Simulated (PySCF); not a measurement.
A species of formula C8H13PS has this rotational fingerprint, computed with PBE0/pcSseg-1 in PySCF (dipole) on a GFN2-xTB geometry, gas phase:

- Rotational constants: A = 1979, B = 624.3, C = 591.4 MHz
- Dipole components: |μa| = 0.02 D, |μb| = 0.20 D, |μc| = 1.34 D
- Inertial defect: -210.33 u·Å²
- κ: -0.95

Question: Which candidate fits, each taken in the one conformer that was computed?
A. `[CH2:1]=[CH:2][C@@H:3]1[CH2:4][CH2:5][P@:6]1(=[S:7])[CH:8]1[CH2:9][CH2:10]1` with C1–C2–C3–C4 -150°, C5–P6–C8–C9 122°, C2–C3–C4–C5 -140°, C3–C4–C5–P6 19°, C4–C5–P6–S7 -135°, P6–C8–C9–C10 106°
B. `Cc1pc(C(C)(C)C)cs1`
C. `[CH3:1][C:2]([CH3:3])([CH3:4])[PH:5][c:6]1[cH:7][cH:8][cH:9][s:10]1` with C2–P5–C6–C7 -92°
D. `[CH2:1]=[CH:2][C:3]1=[C:4]([CH3:5])[CH2:6][CH2:7][P@@:8]1([CH3:9])=[S:10]` with C1–C2–C3–C4 172°, C3–C4–C6–C7 -18°, C4–C6–C7–P8 23°, C6–C7–P8–C9 87°, C2–C3–P8–C7 -169°
E. `[CH3:1][CH:2]([CH3:3])[CH2:4][PH:5][c:6]1[cH:7][cH:8][cH:9][s:10]1` with C1–C2–C4–P5 67°, C2–C4–P5–C6 -178°, C4–P5–C6–C7 -116°

Answer: C. It is CC(C)(C)Pc1cccs1, a near-prolate asymmetric top, point group C1. The candidates at the same level (rigid rotor, commonest isotopes):

```json
{"SMILES": "C=C[C@@H]1CC[P@]1(=S)C1CC1", "A (MHz)": "1135", "B (MHz)": "854.8", "C (MHz)": "743.9", "μa (D)": "2.19", "μb (D)": "1.35", "μc (D)": "3.38", "Δ (u·Å²)": "-357.12", "point group": "C1", "rotor": "asymmetric top"}
{"SMILES": "Cc1pc(C(C)(C)C)cs1", "A (MHz)": "1907", "B (MHz)": "674.1", "C (MHz)": "560.5", "μa (D)": "0.11", "μb (D)": "0.78", "μc (D)": "0.00", "Δ (u·Å²)": "-112.98", "point group": "Cs", "rotor": "asymmetric top"}
{"SMILES": "C=CC1=C(C)CC[P@@]1(C)=S", "A (MHz)": "1316", "B (MHz)": "872.8", "C (MHz)": "660.0", "μa (D)": "4.81", "μb (D)": "1.05", "μc (D)": "2.36", "Δ (u·Å²)": "-197.24", "point group": "C1", "rotor": "asymmetric top"}
{"SMILES": "CC(C)CPc1cccs1", "A (MHz)": "2495", "B (MHz)": "485.1", "C (MHz)": "439.7", "μa (D)": "0.06", "μb (D)": "0.56", "μc (D)": "1.32", "Δ (u·Å²)": "-95.20", "point group": "C1", "rotor": "near-prolate asymmetric top"}
{"SMILES": "CC(C)(C)Pc1cccs1", "A (MHz)": "1979", "B (MHz)": "624.3", "C (MHz)": "591.4", "μa (D)": "0.02", "μb (D)": "0.20", "μc (D)": "1.34", "Δ (u·Å²)": "-210.33", "point group": "C1", "rotor": "near-prolate asymmetric top"}
```

`C=CC1=C(C)CC[P@@]1(C)=S` has B 40 % too high; `Cc1pc(C(C)(C)C)cs1` has B 8 % too high; `CC(C)CPc1cccs1` has A 26 % too high; `C=C[C@@H]1CC[P@]1(=S)C1CC1` has A 43 % too low. No structure here is proved a minimum.

Time and hardware: 5 timed runs behind this (PBE0/pcSseg-1 NMR shielding; inputs of 23 atoms) needed 53 s to 3 min of wall time each (median 73 s), on one thread of Arm Neoverse V1 or Arm Neoverse V2 (where recorded). Some hosts were shared, so the times are rough.
